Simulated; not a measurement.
Species: the francium ion Fr86+. Configuration: 1s1.

Method: scalar-relativistic Kohn-Sham, exchange-only LDA, spin-polarised, spherical densities, point nucleus; open shells are filled with parallel spins first (spin-orbit coupling, left out, can overturn this in heavy ions); computed with a radial shooting solver on a logarithmic mesh with Libxc functionals.

Energy parts (eV):
| part | energy |
|---|---|
| total | -116073.07 |
| kinetic | 150217.62 |
| electron-nucleus | -266408.88 |
| Hartree | 889.17 |
| exchange | -770.98 |

Orbitals (lengths in bohr, moments of r in powers of bohr; r(90%) holds 90 % of the orbital's charge):
| orbital | occ. | eigenvalue (eV) | r(90%) | <r> | <r^2> | <r^4> |
|---|---|---|---|---|---|---|
| 1s up | 1 | -115440.9 | 0.0269 | 0.01464 | 0.0002987 | 2.493e-07 |
| 2s up | 0 | -29483.67 | 0.0915 | 0.05899 | 0.004121 | 0.00002903 |
| 2p up | 0 | -26843.72 | 0.0864 | 0.05327 | 0.003450 | 0.00002306 |

The highest occupied level is 1s up at -115441 eV. Summed over all electrons, <r^2> = 0.0002987 bohr^2, which gives a Langevin (diamagnetic) susceptibility term of -0.000237 x 10^-6 cm^3/mol. The density falls to 0.001 e/bohr^3 at r = 0.10 bohr.

Run time: the run behind this needed 0.03 s on one thread (processor not recorded).
